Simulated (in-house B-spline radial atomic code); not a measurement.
Successive ionisation energies of dubnium; each step leads to the configuration of the next row (after the last: [Kr] 4d10 4f5/2(4)). Dirac energy differences include first-order Breit, QED and recoil terms. NIST's values go from ground level to ground level; the uncertainty of those that are theory runs from under 0.1 % in few-electron ions to several per cent in heavy many-electron ones. Computed with an all-electron radial atomic-structure program (B-spline basis): Dirac-Hartree-Fock, jj configuration that fills j = l - 1/2 first, finite nuclei.

For ions that NIST doesn't list, the configuration is carried over from the isoelectronic series.

A number in brackets counts the electrons of a j subshell.

```
  ion                         configuration  ionisation energy (eV)  highest orbital  largest mean radius (bohr)
Db39+  [Kr] 4d10 4f14 5s2 5p1/2(2) 5p3/2(2)                  1475.3            5p3/2                     0.54526
Db40+  [Kr] 4d10 4f14 5s2 5p1/2(2) 5p3/2(1)                  1517.5            5p3/2                      0.5425
Db41+           [Kr] 4d10 4f14 5s2 5p1/2(2)                  1732.8            5p1/2                     0.48519
Db42+           [Kr] 4d10 4f14 5s2 5p1/2(1)                       ?                ?                           ?
Db43+                    [Kr] 4d10 4f14 5s2                  1917.2            5s1/2                     0.47589
Db44+                    [Kr] 4d10 4f14 5s1                       ?                ?                           ?
Db45+                        [Kr] 4d10 4f14                  2350.3            4f7/2                     0.28761
Db46+           [Kr] 4d10 4f5/2(6) 4f7/2(7)                  2431.6            4f7/2                      0.2861
Db47+           [Kr] 4d10 4f5/2(6) 4f7/2(6)                  2513.8            4f7/2                      0.2846
Db48+           [Kr] 4d10 4f5/2(6) 4f7/2(5)                  2597.1            4f7/2                     0.28311
Db49+           [Kr] 4d10 4f5/2(6) 4f7/2(4)                  2681.3            4f7/2                     0.28184
Db50+           [Kr] 4d10 4f5/2(6) 4f7/2(3)                  2766.6            4f7/2                     0.28067
Db51+           [Kr] 4d10 4f5/2(6) 4f7/2(2)                  2852.9            4f7/2                     0.27951
Db52+           [Kr] 4d10 4f5/2(6) 4f7/2(1)                       ?                ?                           ?
Db53+                    [Kr] 4d10 4f5/2(6)                  3068.1            4f5/2                     0.27718
Db54+                    [Kr] 4d10 4f5/2(5)                  3158.2            4f5/2                     0.27596
```

Problem. Fill in the row of Db42+.

Solution. ionisation energy (eV): 1781.9; highest orbital: 5p1/2; largest mean radius (bohr): 0.48252.

Problem. Fill in the row of Db44+.

Solution. ionisation energy (eV): 1967.4; highest orbital: 5s1/2; largest mean radius (bohr): 0.47355.

Problem. Fill in the row of Db52+.

Solution. ionisation energy (eV): 2940.2; highest orbital: 4f7/2; largest mean radius (bohr): 0.27834.

Run times: 17 timed runs behind this took 0.41 to 1.2 s of wall time each (median 0.82 s), on one thread (processor not recorded).
